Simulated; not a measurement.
Computed against measured: atomisation enthalpy at 298 K

9 molecules holding an element from Na to Cl; the atomisation enthalpy at 298 K in kJ/mol, computed less measured. Shapes, held fixed at every level: PBE0-D4/def2-TZVP. Flexible molecules stand in one conformer, not always the lowest. Thermal terms are harmonic and unscaled (PBE0-D4/def2-TZVP); the spin-orbit lowering of the free atoms is taken from their spectra. Programs: an electronic-structure code. Measured values: Active Thermochemical Tables, CRC Handbook of Chemistry and Physics, NIST-JANAF tables.

Levels: A = PBE/6-31G* (spherical functions); B = PBE-D4/def2-TZVPP; C = r2SCAN/6-31G* (spherical functions); D = MP2/def2-TZVPP.

```csv
molecule,from tabulated heats,A,B,C,D
HCl (hydrogen chloride),431,-24,-4,-27,-9
H2S (hydrogen sulfide),733,-29,-3,-32,-30
C2HClF2 (SMILES FC(F)=CCl),2247,+190,+174,+70,+66
"C2H4Cl2 (1,2-dichloroethane)",2678,+55,+65,-3,-25
Si(CH3)F3 (methyltrifluorosilane),3292,+35,+60,-4,+62
C3H7Cl (1-chloropropane),3930,+72,+69,+2,-53
C4H9Cl (1-chlorobutane),5105,+94,+89,+2,-69
C4H10S (SMILES CCCCS),5412,+81,+90,-11,-85
C4H10S (diethyl sulfide),5408,+87,+93,-5,-86
```

**Question.** Which level does best on this set, which worst, and which err to one side?

**Answer.** 
```tsv
level	kind	mean error	mean absolute error	worst case
PBE/6-31G* (spherical functions)	GGA	+62.3	74.1	C2HClF2
PBE-D4/def2-TZVPP	GGA	+70.3	71.9	C2HClF2
r2SCAN/6-31G* (spherical functions)	meta-GGA	-0.9	17.3	C2HClF2
MP2/def2-TZVPP	perturbation theory	-25.4	53.9	C4H10S (diethyl sulfide)
```

On this set r2SCAN/6-31G* (spherical functions) has the smallest mean absolute error and PBE/6-31G* (spherical functions) the largest. PBE/6-31G* (spherical functions) is too high in 7 of 9; PBE-D4/def2-TZVPP is too high in 7 of 9; r2SCAN/6-31G* (spherical functions) is too low in 6 of 9; MP2/def2-TZVPP is too low in 7 of 9. The heats of C3H7Cl, C4H9Cl come from older tables and can be uncertain by 10 kJ/mol or more. Heats of the atoms come from ATcT where it has them. The levels differ in basis as well as in method. The tabulated values of C2HClF2, Si(CH3)F3 are in doubt (older tables, estimates, or at odds with other calculations) and kept here. Over the 7 molecules whose values aren't doubted the mean absolute errors are A 63.1; B 59.0; C 11.7; D 51.0. The largest two are near a tie. A functional in a double-zeta set wins here by errors that cancel. For MP2/def2-TZVPP the error tends to grow with the atomisation enthalpy. Correlated wave functions converge slowly with the basis. The set is small.

Cost: 121 timed runs behind this took 0.08 s to 18 min of wall time each (median 1.6 s), on 1 to 4 threads of various AMD EPYC, Arm Neoverse and Intel Xeon processors (where recorded). For example: PBE-D4/def2-TZVPP single point (9 runs), 0.2 to 3.8 s each on 2 to 4 threads; PBE0-D4/def2-TZVP vibrational analysis (9 runs), 1.5 s to 4.7 min each on 2 to 4 threads. Launch command of the longest: `dft run in.yaml --threads 4 --pin off --events-out ev --progress --plain --max-ram 10444MiB`. The times give a sense of scale, and aren't a controlled comparison. Some hosts were shared, so the times are rough. The program was a development build.
